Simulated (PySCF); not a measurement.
Stepwise substitution at one centre (In Br-N(CH3)2). Gas-phase values, no solvent. One relaxed conformer stands for each flexible species; it need not be the lowest. Strings in code marks are SMILES.

The S1–T1 gap (TDA) from two functionals at the same geometries (B3LYP-D3(BJ)/def2-SVP), both in PySCF: PBE-D3(BJ)/def2-TZVP and M06-2X/def2-TZVP. Excitations are Tamm–Dancoff values on a coarser integration grid. The basis has no diffuse functions, so Rydberg states are missing or too high.

| species | M06-2X/def2-TZVP (eV) |
|---|---|
| 0 of 3 Br replaced by N(CH3)2 (`[Br][In]([Br])[Br]`) | 0.30 |
| 1 of 3 Br replaced by N(CH3)2 (`C[N](C)[In]([Br])[Br]` (C–N–In–Br torsion 180°)) | 0.40 |
| 3 of 3 Br replaced by N(CH3)2 (`C[N](C)[In]([N](C)C)[N](C)C`) | 0.50 |

### Question
What does PBE-D3(BJ)/def2-TZVP give for each?

### Answer

- 0 of 3 Br replaced by N(CH3)2 (`[Br][In]([Br])[Br]`): 0.28
- 1 of 3 Br replaced by N(CH3)2 (`C[N](C)[In]([Br])[Br]` (C–N–In–Br torsion 180°)): 0.34
- 3 of 3 Br replaced by N(CH3)2 (`C[N](C)[In]([N](C)C)[N](C)C`): 0.42
Over these rows, drawn at random from the members with no instability flagged (it was tested for open shells, ions and some series alone), PBE minus M06-2X: mean -0.05 eV, from -0.08 eV to -0.02 eV.
